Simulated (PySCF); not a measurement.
C₂H₆BF₃O, neutral, multiplicity 1. Atoms are numbered in the order given.

```xyz
13

B     -0.8664     0.0263     0.0000
F     -0.8314     1.3931     0.0000
F     -1.2845    -0.5542     1.1586
F     -1.2845    -0.5542    -1.1586
C      1.5185    -0.0077     1.2054
O      0.8309    -0.3821     0.0000
C      1.5185    -0.0077    -1.2054
H      1.6402     1.0947     1.2558
H      0.8872    -0.3578     2.0394
H      2.5062    -0.5091     1.2285
H      2.5062    -0.5091    -1.2285
H      1.6402     1.0947    -1.2558
H      0.8872    -0.3578    -2.0394
```
Charge 0, spin multiplicity 1.

Geometry: PBE-D3(BJ)/def2-SVP. The isomer is the one that the SMILES or the coordinates give; other isomers of the formula were not compared.

The numbers are results of HF/def2-TZVP in PySCF, not measurements.

Symmetry labels are those of the subgroup Cs that the program uses (full group Cs).

### Question
List the valence orbital energies around the gap with their symmetry. (Estimate from the structure and the level; the computed values follow.)

### Answer

```csv
orbital,symmetry,energy (eV)
HOMO−7,A',-17.26
HOMO−6,A",-16.97
HOMO−5,A',-16.78
HOMO−4,A",-16.35
HOMO−3,A",-16.11
HOMO−2,A",-15.38
HOMO−1,A',-15.07
HOMO,A',-13.69
LUMO,A',3.34
LUMO+1,A",4.34
LUMO+2,A',4.70
LUMO+3,A',4.81
```
